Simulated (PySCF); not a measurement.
PySCF 2.14 output of a UHF calculation on a single atom or ion in cc-pVDZ-X2C (9s8p6d4f1g, 100 functions), with the spin-free X2C one-electron Hamiltonian (Gaussian nucleus):

```
SCF conv_tol = 1e-09
number electrons alpha = 51  beta = 46
cycle= 1 E= -33817.8497209253  delta_E= -0.00671  |g|= 0.0238  |ddm|= 0.0475
cycle= 2 E= -33817.8497997231  delta_E= -7.88e-05  |g|= 0.00351  |ddm|= 0.00998
cycle= 3 E= -33817.8498071873  delta_E= -7.46e-06  |g|= 0.00174  |ddm|= 0.00792
cycle= 4 E= -33817.8498093208  delta_E= -2.13e-06  |g|= 0.000852  |ddm|= 0.00415
cycle= 5 E= -33817.8498123856  delta_E= -3.06e-06  |g|= 0.000489  |ddm|= 0.00861
cycle= 6 E= -33817.84981603  delta_E= -3.64e-06  |g|= 0.000255  |ddm|= 0.0167
cycle= 7 E= -33817.8498172456  delta_E= -1.22e-06  |g|= 4.26e-05  |ddm|= 0.0152
cycle= 8 E= -33817.8498172575  delta_E= -1.19e-08  |g|= 7.14e-06  |ddm|= 0.00149
cycle= 9 E= -33817.8498172575  delta_E= -2.91e-11  |g|= 7.58e-07  |ddm|= 0.000117
converged SCF energy = -33817.8498172575  <S^2> = 8.7530645  2S+1 = 6.0010214
```

The run itself started from symmetry-adapted Hartree-Fock orbitals and held the occupation by maximum overlap, so the iterations belong to that start.

Task: Which element, charge and spin multiplicity is this?

Result: Es²⁺ (einsteinium, charge +2), multiplicity 6; the state was [Rn] 5f10 7s1, one real determinant (an excited configuration).

⟨L²⟩ = 34.03 against 42 for a pure I term, so this real determinant mixes terms. Spin-orbit coupling, absent here, splits the open shell strongly.
